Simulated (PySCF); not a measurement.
AlClF2H2S, neutral, multiplicity 1. Atoms are numbered in the order given.

```xyz
7

Al     0.6016     0.0823     0.1291
F      1.7918    -0.6391    -0.8010
F      0.7010    -0.0966     1.7985
Cl    -0.3010     1.8566    -0.5941
S     -1.3460    -1.4993    -0.1047
H     -1.3911    -1.5770     1.2580
H     -2.2115    -0.4439    -0.1384
```

Geometry: PBE-D3(BJ)/def2-SVP. The structure was generated by enumeration; whether it is a known compound was not checked.

All values below come from PBE-D3(BJ)/def2-SVP (PySCF).

Frequencies are harmonic and unscaled.

Computed vibrational spectrum:
```csv
mode,ν (cm⁻¹),IR (km/mol),moving atoms (share of kinetic energy)
1,76,10.4,"H 66 %, Cl 14 %, F 10 %"
2,101,5.0,"H 30 %, S 26 %, F 25 %, Cl 15 %"
3,105,3.5,"F 58 %, S 21 %, H 10 %, Cl 8 %"
4,177,14.0,"F 52 %, Cl 23 %, Al 18 %"
5,197,10.2,"S 55 %, F 34 %"
6,221,28.2,"F 69 %, Cl 17 %"
7,304,133.5,"Al 71 %, F 17 %, S 8 %"
8,413,47.6,"H 82 %, S 9 %"
9,436,19.7,"H 60 %, Cl 25 %, Al 8 %"
10,506,70.6,"H 33 %, F 25 %, Al 21 %, Cl 19 %"
11,785,122.7,"F 55 %, Al 42 %"
12,910,97.9,"Al 52 %, F 47 %"
13,1136,0.1,H 97 %
14,2597,12.7,H 97 %
15,2620,15.9,H 97 %
```
